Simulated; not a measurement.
Trial structure: F3OSi (intended: SMILES [O][Si](F)(F)F), bond Si2-F4 stretched by 0.5 A.

```xyz
5

O      1.6539    -0.1538     0.1568
Si     0.1156     0.0271    -0.0824
F     -0.3522     1.4956    -0.4361
F     -0.9672    -0.5029     1.6269
F     -0.4500    -0.8662    -1.2650
```
Charge 0, spin multiplicity 2.

Question: Where does a relaxation with PBE/def2-TZVP, unrestricted as run take it?

Answer: After 10 energy evaluations the energy has fallen by 45.6 kcal/mol and the intended bonds are there. Against the start: Newly counted as bonds: Si2–F4 (2.09 → 1.59 Å). The end point (Cs): minimum.

Final geometry:
Bond lengths (Å): O1–Si2 1.659, Si2–F3 1.585, Si2–F4 1.586, Si2–F5 1.585; angles (°): O1–Si2–F3 112.2, O1–Si2–F4 104.6, O1–Si2–F5 112.2, F3–Si2–F4 110.3, F3–Si2–F5 107.1, F4–Si2–F5 110.3.

At the end point <S²> = 0.75. Bonds are judged by distance (1.2 times the sum of covalent radii, 1.32 for bridging hydrogen, 1.5 where pieces are held stiffly; atoms across a flat four-ring of two O, N, S or halogen bridges, and doubly bridged s-block atoms, are not joined).
